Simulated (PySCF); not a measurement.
Match the calculated data to a structure.

All candidates are C5H4O2.

| technique | computed result |
| --- | --- |
| Couplings | largest of the computed one-bond spin–spin couplings (means over like bonds): 13C–1H +209.6, 13C–1H +187.6, 13C–1H +184.1, 13C–1H +176.4, 13C–13C +79.7, 13C–13C +70.7, 13C–13C +70.6, 13C–13C +56.2 Hz [B3LYP/pcJ-1, spin–dipole term left out] |
| NMR, other nuclei | isotropic shieldings of nuclei other than C and H, by class: -302 (1 O), 28 (1 O) ppm [GIAO PBE0/pcSseg-1] |
| Rotational structure | rotational constants A, B, C: 8.280, 2.063, 1.651 GHz [GFN2-xTB] |
| 13C NMR | chemical shifts (computed TMS as zero) by class: 182.3 (1 C), 160.3 (1 C), 152.6 (1 C), 124.6 (1 C), 119.8 (1 C) ppm [GIAO PBE0/pcSseg-1] |
| Dipole | 3.70 D [PBE0/pcSseg-1] |
| 1H NMR | chemical shifts (computed TMS as zero) by class: 10.00 (1 H), 7.74 (1 H), 7.69 (1 H), 6.91 (1 H) ppm [GIAO PBE0/pcSseg-1] |

Gas-phase values; electronic properties from PySCF, density fitting. Levels stand in brackets. Geometry: GFN2-xTB, one conformer, isolated molecule. NMR values are class means; diastereotopic atoms form classes of their own.

Problem. Which candidate is it?
A. `O=C(O)C=C1C=C1`
B. `O=c1ccocc1`
C. `C=CC#CC(=O)O`
D. `O=Cc1ccco1`
E. `C=C1C=C1OC=O`

Solution. D. It is `O=Cc1ccco1`. Numbering: `[O:1]=[CH:2][c:3]1[cH:4][cH:5][cH:6][o:7]1`. Its formula, C5H4O2, gives 4 degrees of unsaturation: 1 ring and 3 π bonds in the structure found (Kekulé form). 5 carbons fall into 5 classes; from least to most shielded: aldehyde carbon [C2] (182.3 ppm), substituted aromatic carbon [C3] (160.3 ppm), aromatic CH next to a ring oxygen [C6] (152.6 ppm), aromatic CH carbon [C4] (124.6 ppm), aromatic CH carbon [C5] (119.8 ppm). Hydrogen classes from least to most shielded: 1 H on an aldehyde carbon, C2 (10.00 ppm), 1 H on an aromatic CH carbon, C4 (7.74 ppm), 1 H on an aromatic CH next to a ring oxygen, C6 (7.69 ppm), 1 H on an aromatic CH carbon, C5 (6.91 ppm). The other shieldings belong to: -302 ppm, aldehyde oxygen [O1]; 28 ppm, furan-type oxygen [O7]. The couplings run between: +209.6 Hz, aromatic CH next to a ring oxygen [C6] and its hydrogen; +187.6 Hz, aromatic CH carbon [C4] and its hydrogen; +184.1 Hz, aromatic CH carbon [C5] and its hydrogen; +176.4 Hz, aldehyde carbon [C2] and its hydrogen; +79.7 Hz, aldehyde carbon [C2] and substituted aromatic carbon [C3]; +70.7 Hz, aromatic CH carbon [C5] and aromatic CH next to a ring oxygen [C6]; +70.6 Hz, substituted aromatic carbon [C3] and aromatic CH carbon [C4]; +56.2 Hz, aromatic CH carbon [C4] and aromatic CH carbon [C5]. The optimised geometry has point group Cs and is an asymmetric top.

The others, at the same levels:
- `O=C(O)C=C1C=C1` fails: its computed 13C shifts are 171.0 (1 C), 150.7 (1 C), 144.7 (1 C), 134.0 (1 C), 79.9 (1 C) ppm, 1H shifts are 8.73 (1 H), 8.41 (1 H), 5.47 (1 H), 5.13 (1 H) ppm and smallest rotational constant is 1.418 GHz (against 1.651 GHz).
- `C=CC#CC(=O)O` fails: its computed 13C shifts are 158.5 (1 C), 146.4 (1 C), 123.3 (1 C), 92.5 (1 C), 90.1 (1 C) ppm, 1H shifts are 6.54 (1 H), 6.33 (1 H), 6.30 (1 H), 6.28 (1 H) ppm and rotational constant A is 9.332 GHz (against 8.280 GHz).
- `C=C1C=C1OC=O` fails: its computed 13C shifts are 161.5 (1 C), 152.5 (1 C), 122.2 (1 C), 115.6 (1 C), 62.6 (1 C) ppm, 1H shifts are 8.22 (1 H), 6.75 (1 H), 3.98 (1 H), 3.88 (1 H) ppm and rotational constant A is 9.833 GHz (against 8.280 GHz).
- `O=c1ccocc1` fails: it has 3 carbon classes against 5; its computed 13C shifts are 176.8 (1 C), 159.8 (2 C), 127.7 (2 C) ppm, 1H shifts are 7.74 (2 H), 6.43 (2 H) ppm and rotational constant A is 5.973 GHz (against 8.280 GHz).

Each candidate is one conformer, not necessarily the lowest. Dipoles, sizes and rotational constants follow the conformer. The torsions of the flexible species, by atom-mapped SMILES:
- `[O:1]=[CH:2][c:3]1[cH:4][cH:5][cH:6][o:7]1`: O1–C2–C3–C4 0°
- `[O:1]=[C:2]([OH:3])[CH:4]=[C:5]1[CH:6]=[CH:7]1`: O1–C2–C4–C5 180°, H–O3–C2–O1 0°
- `[CH2:1]=[CH:2][C:3]#[C:4][C:5](=[O:6])[OH:7]`: H–O7–C5–C4 180°
- `[CH2:1]=[C:2]1[CH:3]=[C:4]1[O:5][CH:6]=[O:7]`: C3–C4–O5–C6 0°, C4–O5–C6–O7 0°

Timing: 8 timed runs behind this (inputs of 11 atoms) took 10 to 35 s of wall time each (median 16 s), on one thread of Intel Xeon at 2.7 GHz (where recorded). Of these: PBE0/pcSseg-1 NMR shielding (5 runs), 10 to 22 s each; B3LYP/pcJ-1 indirect spin-spin coupling, 21 s. Each time covers all that its run computed. Some hosts were shared with other jobs, which can slow a run.
